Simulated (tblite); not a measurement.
Computed with GFN2-xTB (tblite): harmonic, unscaled wavenumbers at the GFN2-xTB geometry, gas phase. The method is semi-empirical: single wavenumbers can be off by several per cent or more. Modes of hydrogen on phosphorus and silicon can be 10 to 20 % off. One conformer each. Thermal functions are those of the rigid rotor and harmonic oscillator, without mixing of conformers.

Task: Order these by their ideal-gas entropy at 200 K and 1 bar, highest first (cal/(mol K)).
A. `CC[C@@H]1P[C@H]1[SiH3]`
B. `O[Si]1(O)SCCS1`
C. `C[C@@H]1CP[C@H]1[SiH3]`
D. `CCC1(CC)CO[SiH2]O1`

Result: D (85.8), B (82.7), A (81.1), C (78.4).

```json
{"SMILES": "CCC1(CC)CO[SiH2]O1", "atoms": "23", "mass (u)": "146.08", "symmetry number": "1", "modes under 300 cm⁻¹": "8", "ZPE (kcal/mol)": "120.6", "S translation (cal/(mol K))": "38.9", "S rotation": "28.2", "S vibration": "18.7", "S": "85.8", "Cp": "30.8"}
{"SMILES": "O[Si]1(O)SCCS1", "atoms": "13", "mass (u)": "153.96", "symmetry number": "1", "modes under 300 cm⁻¹": "7", "ZPE (kcal/mol)": "54.0", "S translation (cal/(mol K))": "39.0", "S rotation": "27.8", "S vibration": "15.9", "S": "82.7", "Cp": "27.0"}
{"SMILES": "CC[C@@H]1P[C@H]1[SiH3]", "atoms": "17", "mass (u)": "118.04", "symmetry number": "1", "modes under 300 cm⁻¹": "6", "ZPE (kcal/mol)": "82.7", "S translation (cal/(mol K))": "38.3", "S rotation": "27.4", "S vibration": "15.4", "S": "81.1", "Cp": "25.3"}
{"SMILES": "C[C@@H]1CP[C@H]1[SiH3]", "atoms": "17", "mass (u)": "118.04", "symmetry number": "1", "modes under 300 cm⁻¹": "6", "ZPE (kcal/mol)": "83.0", "S translation (cal/(mol K))": "38.3", "S rotation": "27.1", "S vibration": "13.0", "S": "78.4", "Cp": "24.2"}
```

Entropies and Cp are for 200 K and 1 bar.

Run times: 3 of the runs behind this (GFN2-xTB harmonic vibrations; inputs of 13 to 23 atoms) needed 0.57 to 3.2 s of wall time each, on one thread of various Arm Neoverse and Intel Xeon processors. The hosts were shared with other jobs, which can slow a run.
